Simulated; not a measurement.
Consider the substitution at a C–Si bond: `C[SiH2]C(N)F` + `C[NH][Ga]([Cl])[Cl]` → `C[N](C)[Ga]([Cl])[Cl]` + `NC(F)[SiH3]`.

Computed with an electronic-structure code on PBE0-D4/def2-TZVP structures; ΔE is electronic, products minus reactants. CCSD(T)/CBS adds triple-zeta CCSD(T) − MP2 to the extrapolated MP2 energy (def2 sets, frozen cores). Functionals use def2-TZVPP. B3LYP here is the variant with VWN-RPA as its local correlation; programs differ in this. For Ga outer-core shells are correlated without core-valence functions, which leaves a few kJ/mol of doubt a bond. Scalar relativity is left out up to krypton. Each species was taken in one conformer, which may not be the lowest.

```csv
level,ΔE (kJ/mol),difference from CCSD(T)/CBS
PBE-D4,66.1,-3.1
r2SCAN-D4,71.1,1.9
PBE0-D4,69.0,-0.2
B3LYP-D4,65.9,-3.3
ωB97X-V,67.7,-1.5
ωB97M-V,71.5,2.3
B2PLYP,68.4,-0.8
PBE,68.0,-1.2
r2SCAN,71.6,2.4
PBE0,70.6,1.4
B3LYP,69.0,-0.2
HF/def2-TZVPP,69.9,0.7
MP2/def2-TZVPP,67.6,-1.6
SCS-MP2/def2-TZVPP,65.1,-4.1
CCSD/def2-TZVPP,67.2,-2.0
CCSD(T)/def2-TZVPP,65.8,-3.4
HF/def2-QZVPP,69.9,0.7
MP2/def2-QZVPP,69.6,0.4
SCS-MP2/def2-QZVPP,67.3,-1.9
HF/CBS(def2),69.9,0.7
MP2/CBS(def2),71.0,1.8
CCSD/CBS(def2),70.6,1.4
CCSD(T)/CBS,69.2,0
```

Largest T1 diagnostic among the species: 0.012.

The D4 term adds −3.1 kJ/mol with B3LYP and −1.6 kJ/mol with PBE0; it sums over pairs of atoms, weighted by their polarisabilities, and B3LYP, whose exchange is more repulsive, gets the larger term.

CCSD(T)/CBS has its own doubt, a few kJ/mol and more with outer-core shells, so smaller differences from it don't rank the levels.

Wall times of runs on species here (9 to 13 atoms): PBE-D4/def2-TZVPP single point (4 runs), 1.6 to 3.3 s each on 2 to 4 threads; CCSD(T)/def2-TZVPP single point (4 runs), 7 s to 3.3 min each on 2 to 4 threads, plus one NVIDIA H100 GPU for one of the runs. They ran on various AMD EPYC and Arm Neoverse processors. The hosts and some GPUs were shared, so the times are rough. The program was a development build.
